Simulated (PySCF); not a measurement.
C7H6FO2 (doublet state).
Structure used (GFN2-xTB), in Å, numbered top down from 1:
```
atom  x, y, z in Å
C1     2.348   -0.231   -0.112
C2     0.966   -0.702   -0.001
F3     0.560   -1.617   -0.886
C4    -0.043    0.012    0.752
C5    -0.355    1.141   -0.302
O6     0.437    2.004   -0.619
C7    -1.687    0.858   -0.766
C8    -2.268   -0.178   -0.110
C9    -1.372   -0.758    0.874
O10   -1.565   -1.670    1.641
H11    2.844   -0.205    0.858
H12    2.919   -0.840   -0.807
H13    2.308    0.811   -0.475
H14    0.338    0.424    1.685
H15   -2.166    1.497   -1.488
H16   -3.270   -0.538   -0.255
```

The hyperfine couplings belong to this conformer and change with its torsions.

The species is `C[C](F)C1C(=O)C=CC1=O` [radical].

Computed, not measured: UKS B3LYP, pcH-1 on C F H O, non-relativistic, mean-field spin-orbit, GIAO (PySCF). The structure is a single GFN2-xTB conformer in the gas phase; no vibrational or solvent corrections. Couplings are sensitive to structure, and on GFN2-xTB geometries they can be far from those on DFT ones. No stability test was run, so a lower SCF solution isn't excluded.

Principal values of hyperfine tensors in MHz (contact and dipolar terms together), for some of the nuclei:

```tsv
atom	isotope	A1	A2	A3
F3	19F	-86.46	-54.63	505.43
H13	1H	93.19	96.25	104.35
C2	13C	26.90	28.65	229.43
C5	13C	47.92	55.21	86.81
H11	1H	56.35	56.88	67.89
H14	1H	35.31	36.63	44.96
C4	13C	-29.65	-27.35	-26.22
O6	17O	-64.11	9.87	24.59
```

Split each tensor into its isotropic and traceless parts, and turn a_iso into mT with g = 2.0042.

a_iso is a third of the trace, T = A − a_iso, and a(mT) = a(MHz)/(g × 13.996).

```
atom  a_iso (MHz)  a_iso (mT)       T1       T2      T3
  F3       121.44       4.329  -207.90  -176.08  383.98
 H13        97.93       3.491    -4.74    -1.68    6.42
  C2        94.99       3.386   -68.09   -66.34  134.44
  C5        63.32       2.257   -15.39    -8.10   23.50
 H11        60.37       2.152    -4.02    -3.49    7.52
 H14        38.97       1.389    -3.66    -2.34    5.99
  C4       -27.74      -0.989    -1.91     0.39    1.52
  O6        -9.88      -0.352   -54.23    19.76   34.47
```

What spin density at the nucleus of H13 lies behind its contact coupling (g_N = 5.58569)?

a_FC = (2μ0/3) gₑ μB g_N μN ρ(0)/(2S·h) = 800.24 MHz × g_N × ρ(0)/(2S), with ρ in bohr⁻³. With a_FC = 97.93 MHz and 2S = 1, ρ(0) = 0.02191 bohr⁻³. In magnitude that is 6.9 % of the 1/π = 0.318 of a free hydrogen atom.

C1 (13C, g_N = 1.40482) isn't in the table. Its spin density at the nucleus is -0.02205 bohr⁻³. What is its contact coupling?

By the same relation, a_FC = -24.8 MHz. Its full tensor has the principal values -26.18, -25.22, -22.97 MHz.

Which nucleus of the table has the largest anisotropic coupling, and what is its form?

F3: -207.9, -176.1, 384.0 MHz, rhombic: the two smaller values differ by 8 % of the largest.

What first-order splitting does F3 cause when the field lies along A1, A2 or A3 of its tensor (g taken as isotropic, no quadrupole term)?

2 lines (I = 1/2), spaced by |A_i|/(g × 13.996): 3.08, 1.95, 18.02 mT along the axes of A1, A2 and A3.

The PySCF run behind this (16 atoms in its input) took 1.7 min of wall time on one thread of Arm Neoverse V2, with a peak memory of 1.1 GiB. The host was shared with other jobs.
